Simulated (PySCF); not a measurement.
C2H10Al2O2, singlet, geometry from GFN2-xTB (such geometries of metal compounds can be far from the true shape). Base run: DF-M062X/6-311G** run with PySCF.

PySCF was given this input:
```python
from pyscf import gto, scf, dft

mol = gto.Mole()
mol.atom = '''
    Al    1.351902   -0.253928   -0.030638
    Al   -1.351902    0.253928    0.030638
    O     0.225722    1.195368    0.052758
    C     0.489290    2.579659    0.209675
    H     1.433324    2.713717    0.741415
    H     0.558028    3.063339   -0.765964
    H    -0.317610    3.042595    0.781097
    H     2.086518   -0.407906    1.318008
    H     2.032573   -0.365784   -1.411360
    O    -0.225722   -1.195368   -0.052758
    C    -0.489290   -2.579659   -0.209675
    H    -1.433324   -2.713717   -0.741415
    H     0.317610   -3.042595   -0.781097
    H    -0.558028   -3.063339    0.765964
    H    -2.032573    0.365784    1.411360
    H    -2.086518    0.407906   -1.318008
'''
mol.basis = '6-311g**'
mol.charge = 0
mol.spin = 0
mol.verbose = 4
mol.build()

mf = dft.RKS(mol)
mf.xc = 'm062x'
mf = mf.density_fit(auxbasis='def2-universal-jkfit')
mf.kernel()
mf.analyze()
```

The base run was repeated with changes; each row names its change, and settings that it needs were set with it.

```csv
change,ΔE vs base (mEh),SCF cycles,outcome
base,0.000,9,converged
DIIS = EDIIS,-,50,not converged
DIIS = ADIIS,0.000,12,converged
conv_tol = 1e-4,0.001,5,converged
conv_tol = 1e-12,0.000,12,converged
solver = newton,0.000,-,converged
damp = 0.5; diis_start_cycle = 5,0.000,10,converged
level_shift = 0.3 (with mf.max_cycle = 100),0.000,12,converged
init_guess = huckel,0.000,10,converged
```
